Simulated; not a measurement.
Reactions of CH$_{8}$Al$_{2}$Ge, SMILES `[AlH2][CH]([AlH2])[GeH3]`.

Gas-phase electronic energies from the program, PBE0-D4/def2-TZVP geometries. CCSD(T)/CBS is the MP2 limit (def2-TZVPP, def2-QZVPP) plus CCSD(T) − MP2 in def2-TZVPP, frozen cores. This one scheme is used for every species. Functionals use def2-TZVPP. B3LYP here is the variant with VWN-RPA as its local correlation; programs differ in this. For Ge outer-core shells are correlated without core-valence functions, which leaves a few kJ/mol of doubt a bond. Scalar relativity is left out up to krypton. Each species was taken in one conformer, which may not be the lowest.

```json
{"reaction": "`[AlH2][CH]([AlH2])[GeH3]` + `OC(F)(F)F` → `FC(F)(F)[O][GeH3]` + `[AlH2][CH2][AlH2]`", "r2SCAN-D4 (kJ/mol)": "-32", "B3LYP-D4 (kJ/mol)": "-37"}
{"reaction": "`[AlH2][CH]([AlH2])[GeH3]` + CH₃NH₂ → `C[NH][GeH3]` + `[AlH2][CH2][AlH2]`", "r2SCAN-D4 (kJ/mol)": "5", "B3LYP-D4 (kJ/mol)": "2"}
{"reaction": "`[AlH2][CH]([AlH2])[GeH3]` + `FC#CS` → `FC#[C][AlH2]` + `[AlH2][CH](S)[GeH3]`", "r2SCAN-D4 (kJ/mol)": "-28", "B3LYP-D4 (kJ/mol)": "-31"}
{"reaction": "`[AlH2][CH]([AlH2])[GeH3]` + `CNC` → `C[N](C)[AlH2]` + `[AlH2][CH2][GeH3]`", "r2SCAN-D4 (kJ/mol)": "-64", "B3LYP-D4 (kJ/mol)": "-70"}
{"reaction": "`[AlH2][CH]([AlH2])[GeH3]` + `CCN` → `CC[NH][AlH2]` + `[AlH2][CH2][GeH3]`", "r2SCAN-D4 (kJ/mol)": "-67", "B3LYP-D4 (kJ/mol)": "-73"}
{"reaction": "`[AlH2][CH]([AlH2])[GeH3]` + `BNC` → `CN[BH][AlH2]` + `[AlH2][CH2][GeH3]`", "r2SCAN-D4 (kJ/mol)": "69", "B3LYP-D4 (kJ/mol)": "65"}
{"reaction": "`[AlH2][CH]([AlH2])[GeH3]` + `C[SiH2]N` → `C[SiH2][NH][AlH2]` + `[AlH2][CH2][GeH3]`", "r2SCAN-D4 (kJ/mol)": "-76", "B3LYP-D4 (kJ/mol)": "-81"}
{"reaction": "`[AlH2][CH]([AlH2])[GeH3]` + `[SiH3]S` → `[AlH2][S][SiH3]` + `[AlH2][CH2][GeH3]`", "r2SCAN-D4 (kJ/mol)": "-95", "B3LYP-D4 (kJ/mol)": "-95"}
{"reaction": "`[AlH2][CH]([AlH2])[GeH3]` + `N=CS` → `[AlH2]/[N]=C\\S` + `[AlH2][CH2][GeH3]`", "r2SCAN-D4 (kJ/mol)": "-63", "B3LYP-D4 (kJ/mol)": "-70"}
{"reaction": "`[AlH2][CH]([AlH2])[GeH3]` → `[AlH2][CH2][AlH2]` + `[GeH2]`", "r2SCAN-D4 (kJ/mol)": "184", "B3LYP-D4 (kJ/mol)": "152"}
```

(1) Give the CCSD(T)/CBS values in the same order. (An estimate is asked.)

Largest T1 diagnostic: 0.015, for `[AlH2]/[N]=C\S`.

Results:

(1) The program gave: -24, 10, -35, -62, -64, 70, -75, -92, -55, 178 kJ/mol.

Wall times of runs on species here (3 to 12 atoms): PBE0-D4/def2-TZVPP single point (23 runs), 0.55 to 6 s each; r2SCAN-D4/def2-TZVPP single point (23 runs), 1.2 to 8.5 s each; MP2/def2-QZVPP single point (20 runs), 4.6 to 47 s each; PBE0-D4/def2-TZVP vibrational analysis (20 runs), 3 s to 5.2 min each. They ran on 2 to 4 threads of various AMD EPYC, Arm Neoverse and Intel Xeon processors (where recorded). Some hosts were shared with other jobs. The program was a development build.
